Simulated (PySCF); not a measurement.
Compound: C2H11NSi3.
SMILES with atom numbers: `[SiH3:1][NH:2][SiH:3]1[CH2:4][SiH2:5][CH2:6]1` (hydrogens: H7, H8, H9 on Si1; H10 on N2; H11 on Si3; H12, H13 on C4; H14, H15 on Si5; H16, H17 on C6)

The same species was optimised twice, with GFN2-xTB and with PBE0-D3(BJ)/def2-SVP (PySCF), and the same property calculations (PySCF, gas phase) were run on both structures.

```json
{"coordinate": "Si3–C4 (Å)", "GFN2-xTB": "1.915", "PBE0-D3(BJ)/def2-SVP": "1.901", "change": "-0.014"}
{"coordinate": "Si5–C6 (Å)", "GFN2-xTB": "1.916", "PBE0-D3(BJ)/def2-SVP": "1.903", "change": "-0.013"}
{"coordinate": "Si3–C6 (Å)", "GFN2-xTB": "1.919", "PBE0-D3(BJ)/def2-SVP": "1.906", "change": "-0.013"}
{"coordinate": "Si1–N2 (Å)", "GFN2-xTB": "1.729", "PBE0-D3(BJ)/def2-SVP": "1.740", "change": "+0.011"}
{"coordinate": "C4–Si5 (Å)", "GFN2-xTB": "1.915", "PBE0-D3(BJ)/def2-SVP": "1.905", "change": "-0.010"}
{"coordinate": "N2–Si3 (Å)", "GFN2-xTB": "1.735", "PBE0-D3(BJ)/def2-SVP": "1.742", "change": "+0.007"}
{"coordinate": "C4–Si3–C6 (°)", "GFN2-xTB": "88.0", "PBE0-D3(BJ)/def2-SVP": "91.6", "change": "+3.6"}
{"coordinate": "Si3–C4–Si5 (°)", "GFN2-xTB": "91.8", "PBE0-D3(BJ)/def2-SVP": "88.2", "change": "-3.6"}
{"coordinate": "Si3–C6–Si5 (°)", "GFN2-xTB": "91.7", "PBE0-D3(BJ)/def2-SVP": "88.2", "change": "-3.5"}
{"coordinate": "C4–Si5–C6 (°)", "GFN2-xTB": "88.1", "PBE0-D3(BJ)/def2-SVP": "91.6", "change": "+3.5"}
{"coordinate": "N2–Si3–C6 (°)", "GFN2-xTB": "113.8", "PBE0-D3(BJ)/def2-SVP": "115.8", "change": "+2.0"}
{"coordinate": "Si1–N2–Si3 (°)", "GFN2-xTB": "128.4", "PBE0-D3(BJ)/def2-SVP": "127.6", "change": "-0.8"}
{"coordinate": "N2–Si3–C4 (°)", "GFN2-xTB": "112.9", "PBE0-D3(BJ)/def2-SVP": "113.0", "change": "+0.1"}
{"coordinate": "Si1–N2–Si3–C4 (°)", "GFN2-xTB": "-38", "PBE0-D3(BJ)/def2-SVP": "-28", "change": "+10"}
```

Rotational constants: A = 3030, B = 1155, C = 1046 MHz (GFN2-xTB) against A = 3144, B = 1130, C = 1034 MHz (PBE0-D3(BJ)/def2-SVP). Point groups within 0.08 Å: C1 and C1.

On the GFN2-xTB structure: lowest singlet, TDDFT (eV) 5.69 [B3LYP/def2-SVPD]; lowest triplet, Tamm–Dancoff (eV) 5.46 [B3LYP/def2-SVPD]; isotropic polarisability (au) 107.1 [B3LYP/def2-SVPD]; HOMO (eV) -6.91 [B3LYP/def2-SVPD]; LUMO (eV) -0.19 [B3LYP/def2-SVPD]; dipole (D) 0.94 [B3LYP/def2-SVPD]; HOMO (eV) -7.12 [PBE0/pcSseg-1]; LUMO (eV) 0.24 [PBE0/pcSseg-1]; dipole (D) 0.99 [PBE0/pcSseg-1]; GIAO shielding of Si1 (ppm) 410.1 [PBE0/pcSseg-1]; GIAO shielding of N2 (ppm) 254.2 [PBE0/pcSseg-1]; GIAO shielding of Si3 (ppm) 351.1 [PBE0/pcSseg-1]; GIAO shielding of C4/C6 (mean) (ppm) 182.0 [PBE0/pcSseg-1]; GIAO shielding of Si5 (ppm) 395.4 [PBE0/pcSseg-1].

Problem. What do these properties become on the PBE0-D3(BJ)/def2-SVP structure?

Solution. 
```json
{"property": "lowest singlet, TDDFT (eV)", "level": "B3LYP/def2-SVPD", "on GFN2-xTB": "5.69", "on PBE0-D3(BJ)/def2-SVP": "5.72", "change": "+0.03"}
{"property": "lowest triplet, Tamm–Dancoff (eV)", "level": "B3LYP/def2-SVPD", "on GFN2-xTB": "5.46", "on PBE0-D3(BJ)/def2-SVP": "5.48", "change": "+0.02"}
{"property": "isotropic polarisability (au)", "level": "B3LYP/def2-SVPD", "on GFN2-xTB": "107.1", "on PBE0-D3(BJ)/def2-SVP": "109.2", "change": "+2.1"}
{"property": "HOMO (eV)", "level": "B3LYP/def2-SVPD", "on GFN2-xTB": "-6.91", "on PBE0-D3(BJ)/def2-SVP": "-6.99", "change": "-0.08"}
{"property": "LUMO (eV)", "level": "B3LYP/def2-SVPD", "on GFN2-xTB": "-0.19", "on PBE0-D3(BJ)/def2-SVP": "-0.25", "change": "-0.06"}
{"property": "dipole (D)", "level": "B3LYP/def2-SVPD", "on GFN2-xTB": "0.94", "on PBE0-D3(BJ)/def2-SVP": "1.04", "change": "+0.10"}
{"property": "energy, GFN2-xTB geometry as zero (kcal/mol)", "level": "B3LYP/def2-SVPD", "on GFN2-xTB": "0.0", "on PBE0-D3(BJ)/def2-SVP": "-3.1", "change": "-3.1"}
{"property": "HOMO (eV)", "level": "PBE0/pcSseg-1", "on GFN2-xTB": "-7.12", "on PBE0-D3(BJ)/def2-SVP": "-7.20", "change": "-0.08"}
{"property": "LUMO (eV)", "level": "PBE0/pcSseg-1", "on GFN2-xTB": "0.24", "on PBE0-D3(BJ)/def2-SVP": "0.20", "change": "-0.04"}
{"property": "dipole (D)", "level": "PBE0/pcSseg-1", "on GFN2-xTB": "0.99", "on PBE0-D3(BJ)/def2-SVP": "1.05", "change": "+0.06"}
{"property": "energy, GFN2-xTB geometry as zero (kcal/mol)", "level": "PBE0/pcSseg-1", "on GFN2-xTB": "0.0", "on PBE0-D3(BJ)/def2-SVP": "-3.3", "change": "-3.3"}
{"property": "GIAO shielding of Si1 (ppm)", "level": "PBE0/pcSseg-1", "on GFN2-xTB": "410.1", "on PBE0-D3(BJ)/def2-SVP": "408.3", "change": "-1.8"}
{"property": "GIAO shielding of N2 (ppm)", "level": "PBE0/pcSseg-1", "on GFN2-xTB": "254.2", "on PBE0-D3(BJ)/def2-SVP": "249.7", "change": "-4.5"}
{"property": "GIAO shielding of Si3 (ppm)", "level": "PBE0/pcSseg-1", "on GFN2-xTB": "351.1", "on PBE0-D3(BJ)/def2-SVP": "351.5", "change": "+0.4"}
{"property": "GIAO shielding of C4/C6 (mean) (ppm)", "level": "PBE0/pcSseg-1", "on GFN2-xTB": "182.0", "on PBE0-D3(BJ)/def2-SVP": "182.8", "change": "+0.8"}
{"property": "GIAO shielding of Si5 (ppm)", "level": "PBE0/pcSseg-1", "on GFN2-xTB": "395.4", "on PBE0-D3(BJ)/def2-SVP": "391.7", "change": "-3.7"}
```

The heavy atoms differ by 0.099 Å rms after alignment. Among the bonds compared Si3–C4, Si3–C6 and Si5–C6 change most and about equally (-0.014 to -0.013 Å). Changes are differences of the printed values. Neither structure is proved a minimum here.

Conformer computed: `[SiH3:1][NH:2][SiH:3]1[CH2:4][SiH2:5][CH2:6]1`: Si1–N2–Si3–C4 -28°.

Wall times with 17 atoms in the input: PBE0/pcSseg-1 NMR shielding (2 runs), 45 to 77 s each; TDDFT B3LYP/def2-SVPD (2 runs), 26 s to 4.7 min each; PBE0-D3(BJ)/def2-SVP geometry optimisation, 4.3 min. They ran on one thread of various AMD EPYC, Arm Neoverse and Intel Xeon processors. The times give a sense of scale, and aren't a controlled comparison. The hosts were shared with other jobs, which can slow a run.
